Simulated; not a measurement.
Results of a calculation; reference values are marked as such.
Problem. Rn II, configuration [Hg] 6p5. Code: a radial shooting solver on a logarithmic mesh with Libxc functionals. Model: Dirac Kohn-Sham, BLYP, spin-unpolarised, spherical densities, finite nucleus; open shells fill j = l - 1/2 first; Fermi nuclear charge, rms radius 5.6915 fm. Some entries of the table are withheld. Estimate them.

| orbital | occ. | eigenvalue (eV) | <r> (bohr) | <1/r> (bohr^-1) |
|---|---|---|---|---|
| 1s1/2 | 2 | -98372.71 | 0.01505 | 109.2 |
| 2s1/2 | 2 | -17904.84 | 0.06253 | 27.24 |
| 2p1/2 | 2 | -17237.65 | 0.05102 | 27.21 |
| 2p3/2 | 4 | -14486.49 | 0.06045 | 21.08 |
| 3s1/2 | 2 | -4396.893 | 0.1626 | 9.968 |
| 3p1/2 | 2 | -4091.829 | 0.1532 | 9.883 |
| 3p3/2 | 4 | -3469.629 | 0.1703 | 8.274 |
| 3d3/2 | 4 | -2970.491 | 0.1475 | 8.176 |
| 3d5/2 | 6 | -2840.201 | 0.1526 | 7.830 |
| 4s1/2 | 2 | -1054.375 | 0.3566 | 4.253 |
| 4p1/2 | 2 | -919.4958 | 0.3563 | 4.145 |
| 4p3/2 | 4 | -763.0725 | 0.3916 | 3.589 |
| 4d3/2 | 4 | -543.8354 | 0.3924 | (1) |
| 4d5/2 | 6 | -514.6927 | 0.4034 | (2) |
| 4f5/2 | 6 | -228.4827 | 0.4044 | (3) |
| 4f7/2 | 8 | -221.4406 | 0.4102 | (4) |
| 5s1/2 | 2 | -209.4525 | 0.7696 | 1.822 |
| 5p1/2 | 2 | -160.4907 | 0.8112 | 1.706 |
| 5p3/2 | 4 | -127.7358 | 0.8956 | 1.502 |
| 5d3/2 | 4 | -57.4539 | 1.057 | 1.249 |
| 5d5/2 | 6 | -53.0262 | 1.092 | 1.204 |
| 6s1/2 | 2 | -30.2361 | 1.842 | 0.7087 |
| 6p1/2 | 2 | -18.5180 | 2.158 | 0.5987 |
| 6p3/2 | 3 | -14.5816 | 2.455 | 0.5187 |

Solution. 
(1) 4d3/2 <1/r> (bohr^-1): 3.400
(2) 4d5/2 <1/r> (bohr^-1): 3.279
(3) 4f5/2 <1/r> (bohr^-1): 2.975
(4) 4f7/2 <1/r> (bohr^-1): 2.929

Timing: the run behind this took 0.14 s (wall time) on one thread (processor not recorded).
